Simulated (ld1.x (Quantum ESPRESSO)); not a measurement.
## astatine (At): one change to an RRKJ potential, before and after

* Element: astatine
* Generator: ld1.x (Quantum ESPRESSO) 7.5
* Type: norm-conserving RRKJ (Kleinman–Bylander form)
* Functional: PBE
* Relativity: scalar-relativistic
* Frozen core: [Xe] 4f14
* Valence charge: 17
* Reference configuration: 5d10 6s2 6p5
* Partial waves: 6p (bound): rc 1.70 bohr; 5d (bound): rc 1.40 bohr; 6s (bound): rc 1.75 bohr
* Local potential: the s channel
* Core correction: a·sin(br)/r model core, default radius (core density twice the valence density)

Change: wave 6s (bound): rc 1.75 bohr becomes 6s (bound): rc 1.64 bohr.

Cutoffs: the cutoffs (Ry, on a coarse ladder) from which the occupation-weighted sum of valence levels, in a spherical-Bessel basis at the reference potential, stays within 10 and 1 mRy of its value at 400 Ry; they do not see the model core or the augmentation charge, which bear on the density cutoff. Errors are all-electron minus pseudo energies relative to the spin-unpolarised reference configuration.

**Question.** What does the change do?

**Answer.** The potential gets neither clearly harder nor softer (80 Ry and 140 Ry → 80 Ry and 140 Ry); of the 7 tests that both files solve, the error grows in 0 and shrinks in 2 by more than 15 % and 0.3 meV (median size 2.7 → 2.5 meV); neither file shows a bound ghost.

```csv
quantity,base,changed
"cutoff, loose",80 Ry,80 Ry
"cutoff, tight",140 Ry,140 Ry
bound ghosts,none,none
"error for 5d10 6s2 6p4, meV [ΔE 10.48 eV]",-2.5,-2.5
"error for 5d10 6s2 6p3, meV [ΔE 29.19 eV]",-2.7,-2.3
"error for 5d10 6s2 6p2, meV [ΔE 56.81 eV]",-2.7,-1.3
"error for 5d10 6s2 6p5.3, meV [ΔE -1.68 eV]",+1.0,+1.0
"error for 5d9 6s2 6p5, meV [ΔE 46.37 eV]",-154,-138
"error for 5d10 6s1 6p6, meV [ΔE 12.87 eV]",-4.8,-4.6
"error for 5d10 6s2 6p1, meV [ΔE 93.93 eV]",-14,-10
```

Time and hardware: of two timed runs behind this, the shorter took 3.2 s of wall time and the longer 5.4 s, on one thread (processor not recorded).
